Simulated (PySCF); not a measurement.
Species: C8H8F2OS.
SMILES with atom numbers: `[CH3:1][S:2][c:3]1[cH:4][cH:5][c:6]([O:7][CH:8]([F:9])[F:10])[cH:11][cH:12]1` (hydrogens: H13, H14, H15 on C1; H16 on C4; H17 on C5; H18 on C8; H19 on C11; H20 on C12)

Method: PBE0-D3(BJ)/def2-SVP geometry optimisation, gas phase (PySCF 2.14.0); density fitting, grid level 1; the optimiser is geomeTRIC in internal coordinates, started from a GFN2-xTB structure.

The end geometry, which sets the zero of energy:
```
atom  x, y, z in Å
C1     -3.9260    0.1025   -0.2483
S2     -2.9306   -0.1227    1.2308
C3     -1.2792    0.0067    0.6292
C4     -0.2526   -0.0678    1.5809
C5      1.0833    0.0291    1.2079
C6      1.4123    0.1860   -0.1407
O7      2.7028    0.3003   -0.5923
C8      3.6884   -0.3554    0.0740
F9      4.0854    0.3455    1.1580
F10     4.7295   -0.4437   -0.7487
C11     0.4037    0.2644   -1.0970
C12    -0.9320    0.1808   -0.7166
H13    -4.9706    0.0504    0.0881
H14    -3.7541    1.0859   -0.7102
H15    -3.7553   -0.6965   -0.9848
H16    -0.5037   -0.1879    2.6378
H17     1.8630    0.0110    1.9704
H18     3.3756   -1.3620    0.4089
H19     0.6817    0.3929   -2.1446
H20    -1.7003    0.2470   -1.4875
```

**Question.** These geometries come from the run, each turned onto the end geometry. Order them by energy, lowest first.
A.
```
atom  x, y, z in Å
C1     -3.9534    0.1682   -0.2435
S2     -2.9206   -0.1665    1.2123
C3     -1.2692   -0.0415    0.6058
C4     -0.2519   -0.1395    1.5513
C5      1.0752   -0.0584    1.1760
C6      1.3939    0.1129   -0.1641
O7      2.6969    0.2181   -0.6423
C8      3.6983   -0.2785    0.1046
F9      4.1070    0.5938    1.0660
F10     4.7598   -0.4623   -0.6936
C11     0.3856    0.2164   -1.1120
C12    -0.9402    0.1434   -0.7317
H13    -4.9763    0.1592    0.1201
H14    -3.7153    1.1476   -0.6479
H15    -3.8216   -0.6128   -0.9866
H16    -0.5110   -0.2736    2.5899
H17     1.8424   -0.1064    1.9328
H18     3.4689   -1.2363    0.6117
H19     0.6565    0.3554   -2.1459
H20    -1.7036    0.2274   -1.4875
```
B.
```
atom  x, y, z in Å
C1     -3.9402    0.1900   -0.2239
S2     -2.9346   -0.1541    1.2258
C3     -1.2857   -0.0511    0.6105
C4     -0.2529   -0.1535    1.5521
C5      1.0834   -0.0793    1.1726
C6      1.4040    0.0883   -0.1773
O7      2.6866    0.1697   -0.6526
C8      3.7215   -0.2668    0.1164
F9      4.0173    0.6133    1.0955
F10     4.7831   -0.3542   -0.6757
C11     0.3879    0.1888   -1.1260
C12    -0.9454    0.1226   -0.7374
H13    -4.9798    0.2001    0.1307
H14    -3.7069    1.1748   -0.6547
H15    -3.8413   -0.5911   -0.9920
H16    -0.4975   -0.2783    2.6099
H17     1.8589   -0.1231    1.9373
H18     3.5194   -1.2500    0.5824
H19     0.6610    0.3175   -2.1749
H20    -1.7170    0.2030   -1.5035
```
C.
```
atom  x, y, z in Å
C1     -3.9487    0.1947   -0.2370
S2     -2.9538   -0.1484    1.2201
C3     -1.2992   -0.0513    0.6180
C4     -0.2723   -0.1528    1.5659
C5      1.0673   -0.0822    1.1979
C6      1.4107    0.0812   -0.1481
O7      2.6838    0.1645   -0.6513
C8      3.7455   -0.2627    0.0908
F9      4.0696    0.6203    1.0598
F10     4.7824   -0.3455   -0.7306
C11     0.3932    0.1788   -1.0954
C12    -0.9463    0.1173   -0.7267
H13    -4.9910    0.2088    0.1103
H14    -3.7097    1.1779   -0.6687
H15    -3.8469   -0.5886   -1.0026
H16    -0.5254   -0.2742    2.6223
H17     1.8320   -0.1259    1.9726
H18     3.5655   -1.2466    0.5632
H19     0.6733    0.3039   -2.1428
H20    -1.7086    0.1973   -1.5023
```
D.
```
atom  x, y, z in Å
C1     -3.9365    0.1510   -0.2321
S2     -2.9309   -0.1541    1.2263
C3     -1.2815   -0.0298    0.6161
C4     -0.2523   -0.1215    1.5619
C5      1.0831   -0.0377    1.1813
C6      1.4072    0.1265   -0.1682
O7      2.6932    0.2129   -0.6365
C8      3.7068   -0.3047    0.1050
F9      4.0541    0.5250    1.1113
F10     4.7606   -0.4203   -0.6977
C11     0.3946    0.2282   -1.1197
C12    -0.9381    0.1536   -0.7298
H13    -4.9777    0.1296    0.1173
H14    -3.7318    1.1403   -0.6670
H15    -3.8072   -0.6314   -0.9943
H16    -0.4983   -0.2440    2.6197
H17     1.8603   -0.0635    1.9456
H18     3.4570   -1.2909    0.5396
H19     0.6687    0.3634   -2.1675
H20    -1.7097    0.2340   -1.4958
```

**Answer.** D (0.006 eV), B (0.011 eV), C (0.024 eV), A (0.077 eV).

In the order of the answer:

| step | E above end (eV) | largest force (eV/Å) | rms force component (eV/Å) | rms distance from end (Å) | rms bond change (Å) | bond most changed (Å) |
| --- | --- | --- | --- | --- | --- | --- |
| 6 | 0.006 | 0.14 | 0.031 | 0.082 | 0.001 | C6–C11 +0.001 |
| 3 | 0.011 | 0.18 | 0.040 | 0.131 | 0.001 | O7–C8 +0.003 |
| 2 | 0.024 | 0.42 | 0.090 | 0.134 | 0.002 | O7–C8 +0.005 |
| 0 | 0.077 | 1.20 | 0.328 | 0.113 | 0.012 | C6–O7 +0.020 |

The cost below is that of the whole optimisation. Time: 6.9 min; peak memory 0.94 GiB. Hardware: an Arm Neoverse V1 with one thread, no GPU, shared host with 32 logical CPUs at a one-minute load of 25.
